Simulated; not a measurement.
The gradient vanishes at this geometry of PH4.

```xyz
5

P      0.0000     0.0000     0.0000
H      1.5056     0.0000     0.0000
H      0.0000     1.5056     0.0000
H     -1.5056     0.0000     0.0000
H      0.0000    -1.5056     0.0000
```
Charge 0, spin multiplicity 2.

**Question.** Minimum or saddle, according to frozen-core MP2/6-31G, unrestricted?

**Answer.** First-order saddle, 2230i cm⁻¹. Vibrational wavenumbers (cm⁻¹): 2230i, 553, 1299, 1299, 1619, 1820, 1820, 2001, 2028. The lowest imaginary mode moves mainly H2, H3, H4, H5. Stepping along it and relaxing lowers the energy by 28.4 kcal/mol: the bonds are kept, in a shape that is four-coordinate with largest angles of 145° and 145° (that point against this one: H–P 1.47 against 1.51 Å; sorted bond angles differing by up to 35°), and the point group is then D2d (first-order saddle, 1368i cm⁻¹). Further pushes lead 31.2 kcal/mol lower still, to a shallow minimum of a very loose contact (lowest mode 31 cm⁻¹) (separated H3P + H (closest contact H···H 3.8 Å), P.[H]; Cs). At the final point <S²> of the reference = 0.75. At the end point: Which piece holds the spin is not read from the run. At the end point: Distances between the pieces and their soft modes are only loosely converged.
